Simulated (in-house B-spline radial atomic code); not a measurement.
A radial electron density 4πr²n(r) was computed for an atom or ion in its tabulated ground configuration with a B-spline radial code for spherical atoms; method: Dirac-Kohn-Sham LDA exchange-only, spherical fractional occupations. Columns: r (bohr), 4πr²n(r) (electrons per bohr), bar.

```
0.000185    7.125 #
 0.00023    9.725 ##
0.000285    13.03 ###
0.000353    17.23 ###
0.000437    22.55 #####
0.000542    29.29 ######
0.000672    37.66 ########
0.000833    47.93 ##########
 0.00103    60.18 ############
 0.00128    75.03 ###############
 0.00159    92.14 ###################
 0.00197      111 ######################
 0.00244    130.9 ##########################
 0.00302    150.6 ##############################
 0.00375    168.5 ##################################
 0.00464    181.8 #####################################
 0.00576    188.5 ######################################
 0.00714    187.2 ######################################
 0.00885    178.8 ####################################
   0.011    167.2 ##################################
  0.0136      160 ################################
  0.0168    163.8 #################################
  0.0209    181.5 ####################################
  0.0259    204.5 #########################################
  0.0321      217 ############################################
  0.0398    207.7 ##########################################
  0.0493    186.3 #####################################
  0.0611    180.1 ####################################
  0.0758    201.3 ########################################
  0.0939    219.1 ############################################
   0.116    197.5 ########################################
   0.144    157.2 ################################
   0.179      153 ###############################
   0.222    168.9 ##################################
   0.275      144 #############################
   0.341    90.97 ##################
   0.422    66.65 #############
   0.524    66.72 #############
   0.649    58.27 ############
   0.805    40.94 ########
   0.998     25.9 #####
    1.24    14.25 ###
    1.53    6.078 #
     1.9    1.647 
    2.36   0.2532 
    2.92  0.02018 
    3.62 0.0006659 
    4.49 7.486e-06
```

Q: Which atom or ion is it?
A. Hs7+
B. Mt8+
C. Hs8+
D. Bh8+

A: C. The area under the curve, ∫4πr²n dr = ∫r·4πr²n d(ln r) on this logarithmic grid, is 100 electrons, which only this option has. The configuration is [Rn] 5f14.

Time and hardware: the run behind this took 2.1 s of wall time on one thread (processor not recorded).
